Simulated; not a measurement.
Isoelectronic series with 79 electrons, all held in the configuration [Xe] 4f14 5d10 6s1, which need not be the ground one along the series. Calculated with a radial shooting solver on a logarithmic mesh with Libxc functionals: non-relativistic Kohn-Sham, BLYP, spin-polarised, spherical densities, point nucleus; open shells are filled with parallel spins first (spin-orbit coupling, left out, can overturn this in heavy ions). Total energies (hartree) and orbital eigenvalues (hartree):

ion    E (hartree)      6s up    5d down      5d up    5p down
Au     -17869.9752   -0.16036   -0.28741   -0.29297   -1.98760
Hg+    -18413.2747   -0.46207   -0.73722   -0.74408   -2.55248
Tl2+   -18965.5639   -0.82299   -1.27324   -1.28107   -3.20664
Pb3+   -19526.8035   -1.23319   -1.88058   -1.88922   -3.93354
Bi4+   -20096.9655   -1.68744   -2.55124   -2.56058   -4.72434
Po5+   -20676.0290   -2.18246   -3.28020   -3.29018   -5.57360
At6+   -21263.9773   -2.71601   -4.06405   -4.07462   -6.47770
Rn7+   -21860.7967   -3.28645   -4.90035   -4.91148   -7.43406
Fr8+   -22466.4759   -3.89253   -5.78726   -5.79892   -8.44078
Ra9+   -23081.0052   -4.53327   -6.72334   -6.73552   -9.49640
Ac10+  -23704.3762   -5.20787   -7.70746   -7.72014  -10.59978
Th11+  -24336.5818   -5.91567   -8.73869   -8.75186  -11.74999
Pa12+  -24977.6154   -6.65614   -9.81628   -9.82993  -12.94627
U13+   -25627.4714   -7.42881  -10.93958  -10.95369  -14.18799
Np14+  -26286.1447   -8.23328  -12.10805  -12.12262  -15.47461
Pu15+  -26953.6308   -9.06920  -13.32122  -13.33624  -16.80569
Am16+  -27629.9255   -9.93627  -14.57868  -14.59414  -18.18082
Cm17+  -28315.0252  -10.83424  -15.88008  -15.89598  -19.59967

Run times: 18 timed runs behind this took 0.29 to 0.48 s of wall time each (median 0.43 s), on one thread (processor not recorded).
